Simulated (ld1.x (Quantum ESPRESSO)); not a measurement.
## Pseudopotential generation for thulium (Tm): RRKJ, PBEsol, scalar-relativistic.

The input file (ld1.x (Quantum ESPRESSO) 7.5):

```
&input
   title='Tm', zed=69., rel=1, dft='PBESOL', iswitch=3,
   config='[Xe] 4f13 5d0 6s1.5 6p0',
   nld=4, rlderiv=3.85, eminld=-6.0, emaxld=5.0, deld=0.02
 /
 &inputp
   pseudotype=2, tm=.false., lloc=0,
   nlcc=.false.,
   file_pseudopw='Tm.UPF', file_wfcaegen='ae.wfc', file_wfcncgen='nc.wfc', file_beta='beta', file_chi='chi'
 /
4
5P  2  1   6.00   0.00  1.60  1.60  0.0
5D  3  2   0.00   0.00  3.55  3.55  0.0
4F  4  3  13.00   0.00  1.35  1.35  0.0
5S  1  0   2.00   0.00  1.20  1.20  0.0
 &test
   configts(1)='4f13 5s2 5p6 5d0 6s1.5 6p0'
 /
```

Command:

```bash
ld1.x < Tm.in > Tm.out
```

Output (shortened: banner, matrices, multipoles, cross overlaps and the repeated all-electron block are left out):

```
Program LD1 v.7.5
     --------------------------- All-electron run ----------------------------

     Tm
     scalar relativistic calculation

     atomic number is 69.00
     dft =PBESOL   lsd =0 sic =0 latt =0  beta=0.20 tr2=1.0E-14
     Exchange-correlation= PBESOL
                           (   1   4  10   8   0   0   0)
     mesh =1269 r(mesh) = 101.07810 a.u. xmin = -7.00 dx = 0.01250
     1 Ry =  13.60569312 eV, c = 137.03599908

     n l     nl                  e(Ry)          e(Ha)          e(eV)
     1 0     1S 1( 2.00)     -4356.3982     -2178.1991    -59271.8166
     2 0     2S 1( 2.00)      -735.2049      -367.6024    -10002.9717
     2 1     2P 1( 6.00)      -649.2014      -324.6007     -8832.8349
     3 0     3S 1( 2.00)      -165.3959       -82.6980     -2250.3261
     3 1     3P 1( 6.00)      -139.3588       -69.6794     -1896.0729
     4 0     4S 1( 2.00)       -32.7466       -16.3733      -445.5402
     4 1     4P 1( 6.00)       -24.1913       -12.0956      -329.1391
     3 2     3D 1(10.00)      -107.2142       -53.6071     -1458.7231
     5 0     5S 1( 2.00)        -4.1626        -2.0813       -56.6345
     5 1     5P 1( 6.00)        -2.2157        -1.1078       -30.1459
     4 2     4D 1(10.00)       -12.8364        -6.4182      -174.6480
     4 3     4F 1(13.00)        -0.4641        -0.2321        -6.3148
     5 2     5D 1( 0.00)        -0.2599        -0.1300        -3.5368
     6 0     6S 1( 1.50)        -0.4739        -0.2369        -6.4475
     6 1     6P 1( 0.00)        -0.2348        -0.1174        -3.1942

     final scf error:  9.1E-15 reached in  33 iterations

     Etot =  -27126.197433 Ry,  -13563.098716 Ha, -369070.717867 eV

     Ekin =   29486.193819 Ry,   14743.096910 Ha,  401180.104470 eV
     Encl =  -66669.991377 Ry,  -33334.995689 Ha, -907091.443195 eV
     Eh   =   10619.160415 Ry,    5309.580208 Ha,  144481.037836 eV
     Exc  =    -561.560290 Ry,    -280.780145 Ha,   -7640.416978 eV

     normalization and overlap integrals

     s(1S/1S) =  1.000000  <r> =   0.0200  <r2> =    0.0005  r(max) =   0.0126
     s(2S/2S) =  1.000000  <r> =   0.0849  <r2> =    0.0085  r(max) =   0.0718
     s(2P/2P) =  1.000000  <r> =   0.0754  <r2> =    0.0069  r(max) =   0.0588
     s(3S/3S) =  1.000000  <r> =   0.2210  <r2> =    0.0558  r(max) =   0.2026
     s(3P/3P) =  1.000000  <r> =   0.2204  <r2> =    0.0563  r(max) =   0.2001
     s(4S/4S) =  1.000000  <r> =   0.4979  <r2> =    0.2800  r(max) =   0.4623
     s(4P/4P) =  1.000000  <r> =   0.5286  <r2> =    0.3180  r(max) =   0.4860
     s(3D/3D) =  1.000000  <r> =   0.1999  <r2> =    0.0469  r(max) =   0.1638
     s(5S/5S) =  1.000000  <r> =   1.2301  <r2> =    1.7064  r(max) =   1.0952
     s(5P/5P) =  1.000000  <r> =   1.4719  <r2> =    2.4751  r(max) =   1.2566
     s(4D/4D) =  1.000000  <r> =   0.5718  <r2> =    0.3798  r(max) =   0.4983
     s(4F/4F) =  1.000000  <r> =   0.8084  <r2> =    0.9150  r(max) =   0.4983
     s(5D/5D) =  1.000000  <r> =   3.0959  <r2> =   12.0091  r(max) =   2.0206
     s(6S/6S) =  1.000000  <r> =   3.7466  <r2> =   15.9016  r(max) =   3.2088
     s(6P/6P) =  1.000000  <r> =   5.1024  <r2> =   29.6423  r(max) =   4.3314

     ------------------------ End of All-electron run ------------------------

     --------------------- Generating NC pseudopotential ---------------------

      Generating local pot.: lloc=0, matching radius rcloc =   1.2000

      Wfc   5P  rcut= 1.593  Estimated cut-off energy=       70.08 Ry
      This function has    0 nodes for 0 < r <    1.593

      Wfc   5D  rcut= 3.546  Estimated cut-off energy=       18.53 Ry
      This function has    0 nodes for 0 < r <    3.546

      Wfc   4F  rcut= 1.338  Estimated cut-off energy=      166.36 Ry
      This function has    0 nodes for 0 < r <    1.338

     ------------------- End of pseudopotential generation -------------------

     Computing logarithmic derivative in   3.84650
     Message from routine run_pseudo:
     Warning: convergence not achieved
     Computing logarithmic derivative in   3.84650
     Computing the partial wave expansion
       no projector for channel:   0
     R is outside the sphere for l=    1 j= 0.00
     R is outside the sphere for l=    2 j= 0.00
     R is outside the sphere for l=    3 j= 0.00

     ---------------------- Testing the pseudopotential ----------------------

     Tm
     scalar relativistic calculation

     atomic number is 69.00   valence charge is 23.00
     dft =PBESOL   lsd =0 sic =0 latt =0  beta=0.20 tr2=1.0E-14
     mesh =1269 r(mesh) = 101.07810 xmin = -7.00 dx = 0.01250

     n l     nl             e AE (Ry)        e PS (Ry)    De AE-PS (Ry)
     4 3     4F   1(13.00)       -0.46413       -0.46413        0.00000
     1 0     5S   1( 2.00)       -4.16256       -4.16262        0.00006
     2 1     5P   1( 6.00)       -2.21568       -2.21569        0.00001
     3 2     5D   1( 0.00)       -0.25995       -0.25995        0.00000
     2 0     6S   1( 1.50)       -0.47389       -0.47668        0.00279
     3 1     6P   1( 0.00)       -0.23477       -0.23503        0.00026

     eps = 9.4E-11  iter =201

     Etot =  -27126.197433 Ry,  -13563.098716 Ha, -369070.717867 eV
     Etotps =  -402.539258 Ry,    -201.269629 Ha,   -5476.825614 eV

     Ekin =     368.567854 Ry,     184.283927 Ha,    5014.621118 eV
     Encl =    -822.036498 Ry,    -411.018249 Ha,  -11184.376322 eV
     Ehrt =     385.788985 Ry,     192.894492 Ha,    5248.926539 eV
     Ecxc =     -37.505130 Ry,     -18.752565 Ha,    -510.283285 eV
     Epseu=    -297.354470 Ry,    -148.677235 Ha,   -4045.713663 eV

     ---------------------- End of pseudopotential test ----------------------
```

Generation and configuration tests took about 22 s on one core of a shared server CPU.

Transferability test of the new file with ld1.x, input:

```
&input
   title='Tm', zed=69., rel=1, dft='PBESOL', iswitch=2,
   config='[Xe] 4f13 5d0 6s1.5 6p0'
 /
 &test
   file_pseudo='Tm.UPF', nconf=8,
   configts(1)='4f13 5s2 5p6 5d0 6s1.5 6p0',
   configts(2)='4f13 5s2 5p6 5d0 6s2 6p0',
   configts(3)='4f13 5s2 5p6 5d0 6s1 6p0',
   configts(4)='4f13 5s2 5p6 5d0 6s0 6p0',
   configts(5)='4f13 5s2 5p6 5d0 6s0 6p1',
   configts(6)='4f13 5s2 5p6 5d1 6s1 6p0',
   configts(7)='4f12 5s2 5p6 5d1 6s1 6p0',
   configts(8)='4f13 5s2 5p6 5d0 6s0 6p2'
 /
```

```bash
ld1.x < Tm.test.in > Tm.test.out
```

Pseudopotential blocks of its output, shortened (energy terms left out; the distinct warnings before each block abridged to one line each):

```
     Warning: convergence not achieved
     Warning: n=1, l=0 expected 0 nodes, found 1
     Warning: n=2, l=0 expected 1 nodes, found 0
     Warning: n=2, l=1 expected 0 nodes, found 1
     ---------------------- Testing the pseudopotential ----------------------

     n l     nl             e AE (Ry)        e PS (Ry)    De AE-PS (Ry)
     4 3     4F   1(13.00)       -0.46413       -0.00034       -0.46379  !
     1 0     5S   1( 2.00)       -4.16256       -0.00000       -4.16256  !
     2 1     5P   1( 6.00)       -2.21568       -0.00673       -2.20895  !
     3 2     5D   1( 0.00)       -0.25995       -0.25995        0.00000
     2 0     6S   1( 1.50)       -0.47389       -0.17442       -0.29946  !
     3 1     6P   1( 0.00)       -0.23477       -0.23477        0.00000

     eps = 2.3E+00  iter =201

     Etot =  -27126.197433 Ry,  -13563.098716 Ha, -369070.717867 eV
     Etotps =    -5.255162 Ry,      -2.627581 Ha,     -71.500117 eV

     ---------------------- End of pseudopotential test ----------------------

          Warning: convergence not achieved
     ---------------------- Testing the pseudopotential ----------------------

     n l     nl             e AE (Ry)        e PS (Ry)    De AE-PS (Ry)
     4 3     4F   1(13.00)       -0.23060       -0.00623       -0.22438  !
     1 0     5S   1( 2.00)       -3.92639       -0.00000       -3.92639  !
     2 1     5P   1( 6.00)       -1.97978       -0.22135       -1.75843  !
     3 2     5D   1( 0.00)       -0.05901       -0.05901        0.00000
     2 0     6S   1( 2.00)       -0.28605       -0.10617       -0.17988  !
     3 1     6P   1( 0.00)       -0.08075       -0.08075        0.00000

     eps = 5.0E+00  iter =201

     Etot =  -27126.386792 Ry,  -13563.193396 Ha, -369073.294222 eV
     Etotps =    -6.621860 Ry,      -3.310930 Ha,     -90.094997 eV
     dEtot_ae =      -0.189359 Ry
     dEtot_ps =      -1.366698 Ry,   Delta E=       1.177340 Ry

     ---------------------- End of pseudopotential test ----------------------

          Warning: convergence not achieved
     ---------------------- Testing the pseudopotential ----------------------

     n l     nl             e AE (Ry)        e PS (Ry)    De AE-PS (Ry)
     4 3     4F   1(13.00)       -0.72063       -0.00175       -0.71888  !
     1 0     5S   1( 2.00)       -4.42226       -0.00000       -4.42226  !
     2 1     5P   1( 6.00)       -2.47462       -0.03011       -2.44451  !
     3 2     5D   1( 0.00)       -0.48335       -0.48335        0.00000
     2 0     6S   1( 1.00)       -0.67266       -0.01689       -0.65577  !
     3 1     6P   1( 0.00)       -0.40139       -0.40139        0.00000

     eps = 4.6E+00  iter =201

     Etot =  -27125.911259 Ry,  -13562.955630 Ha, -369066.824272 eV
     Etotps =    -4.929436 Ry,      -2.464718 Ha,     -67.068397 eV
     dEtot_ae =       0.286174 Ry
     dEtot_ps =       0.325725 Ry,   Delta E=      -0.039551 Ry

     ---------------------- End of pseudopotential test ----------------------

          Warning: convergence not achieved
     ---------------------- Testing the pseudopotential ----------------------

     n l     nl             e AE (Ry)        e PS (Ry)    De AE-PS (Ry)
     4 3     4F   1(13.00)       -1.29225       -0.00000       -1.29225  !
     1 0     5S   1( 2.00)       -5.00173       -0.00000       -5.00173  !
     2 1     5P   1( 6.00)       -3.04993       -0.00000       -3.04993  !
     3 2     5D   1( 0.00)       -0.98175       -0.98175        0.00000
     2 0     6S   1( 0.00)       -1.09336       -1.09336        0.00000
     3 1     6P   1( 0.00)       -0.75031       -0.75031        0.00000

     eps = 7.1E-02  iter =201

     Etot =  -27125.030639 Ry,  -13562.515320 Ha, -369054.842832 eV
     Etotps =    -5.312554 Ry,      -2.656277 Ha,     -72.280976 eV
     dEtot_ae =       1.166794 Ry
     dEtot_ps =      -0.057392 Ry,   Delta E=       1.224186 Ry

     ---------------------- End of pseudopotential test ----------------------

          Warning: convergence not achieved
     ---------------------- Testing the pseudopotential ----------------------

     n l     nl             e AE (Ry)        e PS (Ry)    De AE-PS (Ry)
     4 3     4F   1(13.00)       -0.82795       -0.00010       -0.82785  !
     1 0     5S   1( 2.00)       -4.53416       -0.00000       -4.53416  !
     2 1     5P   1( 6.00)       -2.58434       -0.00106       -2.58328  !
     3 2     5D   1( 0.00)       -0.56176       -0.56176        0.00000
     2 0     6S   1( 0.00)       -0.73086       -0.73086        0.00000
     3 1     6P   1( 1.00)       -0.45908       -0.00187       -0.45721  !

     eps = 3.6E-01  iter =201

     Etot =  -27125.639935 Ry,  -13562.819968 Ha, -369063.132724 eV
     Etotps =    -4.694531 Ry,      -2.347266 Ha,     -63.872350 eV
     dEtot_ae =       0.557498 Ry
     dEtot_ps =       0.560631 Ry,   Delta E=      -0.003133 Ry

     ---------------------- End of pseudopotential test ----------------------

          Warning: convergence not achieved
     ---------------------- Testing the pseudopotential ----------------------

     n l     nl             e AE (Ry)        e PS (Ry)    De AE-PS (Ry)
     4 3     4F   1(13.00)       -0.20260       -0.00547       -0.19713  !
     1 0     5S   1( 2.00)       -3.89316       -0.00000       -3.89316  !
     2 1     5P   1( 6.00)       -1.95052       -0.21846       -1.73207  !
     3 2     5D   1( 1.00)       -0.05458       -0.01638       -0.03820  !
     2 0     6S   1( 1.00)       -0.28409       -0.10604       -0.17805  !
     3 1     6P   1( 0.00)       -0.08869       -0.08869        0.00000

     eps = 1.7E+00  iter =201

     Etot =  -27126.158295 Ry,  -13563.079148 Ha, -369070.185371 eV
     Etotps =    -7.105757 Ry,      -3.552879 Ha,     -96.678753 eV
     dEtot_ae =       0.039138 Ry
     dEtot_ps =      -1.850596 Ry,   Delta E=       1.889733 Ry

     ---------------------- End of pseudopotential test ----------------------

          Warning: convergence not achieved
     ---------------------- Testing the pseudopotential ----------------------

     n l     nl             e AE (Ry)        e PS (Ry)    De AE-PS (Ry)
     4 3     4F   1(12.00)       -1.19304       -0.00033       -1.19271  !
     1 0     5S   1( 2.00)       -4.72842       -0.00000       -4.72842  !
     2 1     5P   1( 6.00)       -2.72278       -0.00198       -2.72080  !
     3 2     5D   1( 1.00)       -0.59322       -0.19850       -0.39471  !
     2 0     6S   1( 1.00)       -0.73146       -0.39495       -0.33651  !
     3 1     6P   1( 0.00)       -0.43423       -0.43423        0.00000

     eps = 1.6E+00  iter =201

     Etot =  -27125.495582 Ry,  -13562.747791 Ha, -369061.168694 eV
     Etotps =    -5.551545 Ry,      -2.775773 Ha,     -75.532621 eV
     dEtot_ae =       0.701851 Ry
     dEtot_ps =      -0.296384 Ry,   Delta E=       0.998235 Ry

     ---------------------- End of pseudopotential test ----------------------

          Warning: convergence not achieved
     ---------------------- Testing the pseudopotential ----------------------

     n l     nl             e AE (Ry)        e PS (Ry)    De AE-PS (Ry)
     4 3     4F   1(13.00)       -0.44854       -0.00109       -0.44745  !
     1 0     5S   1( 2.00)       -4.15321       -0.00000       -4.15321  !
     2 1     5P   1( 6.00)       -2.20391       -0.24899       -1.95492  !
     3 2     5D   1( 0.00)       -0.20799       -0.20799        0.00000
     2 0     6S   1( 0.00)       -0.40087       -0.40087        0.00000
     3 1     6P   1( 2.00)       -0.17070       -0.00041       -0.17029  !

     eps = 2.9E+00  iter =201

     Etot =  -27125.951472 Ry,  -13562.975736 Ha, -369067.371396 eV
     Etotps =    -6.431154 Ry,      -3.215577 Ha,     -87.500314 eV
     dEtot_ae =       0.245961 Ry
     dEtot_ps =      -1.175993 Ry,   Delta E=       1.421954 Ry

     ---------------------- End of pseudopotential test ----------------------
```
